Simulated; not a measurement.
The first iterations of a band of Cl$_{2}$GeH$_{2}$ (5 atoms, charge 0, multiplicity 1).

Theory: RKS PBE-D4/def2-SVP.

```yaml
movable_images: 9
climbing_image: yes
spring: 5.0 eV/Å²
optimiser: quadratic models (default)
start_path: through a guess of the saddle point
force_threshold: 0.03 eV/Å
iteration_limit: 60
end_points: relaxed
```

Initial state:

```xyz
5
Properties=species:S:1:pos:R:3
Ge 0.318 0.018 0.074
Cl 0.675 -0.033 2.213
H 1.684 -0.044 -0.643
H -0.547 1.259 -0.238
Cl -0.815 -1.747 -0.475
```

Final state:

```xyz
5
Properties=species:S:1:pos:R:3
Ge -0.227 0.342 -0.872
Cl 1.444 0.184 1.408
H 2.419 -0.441 0.813
H -1.199 1.058 0.211
Cl -1.121 -1.690 -0.630
```

| iteration | highest image above the first end (eV) | largest band force component (eV/Å) |
| --- | --- | --- |
| 1 | 3.269 | 6.003 |
| 2 | 2.278 | 2.319 |
| 3 | 1.977 | 0.925 |

Q: Does the band converge within its limit, and where does its top end?

A: It converged. It ended after 10 iterations with the highest image 1.920 eV above the first end. A vibrational analysis at the climbing image gives one clearly imaginary mode, 769i cm⁻¹: a first-order saddle point. The orbitals stay closed-shell, which can raise the energy where a bond breaks towards radicals; this wasn't checked here.

The run took 4.7 min on 1 thread of Arm Neoverse N1 (shared host), peak memory 0.15 GiB.
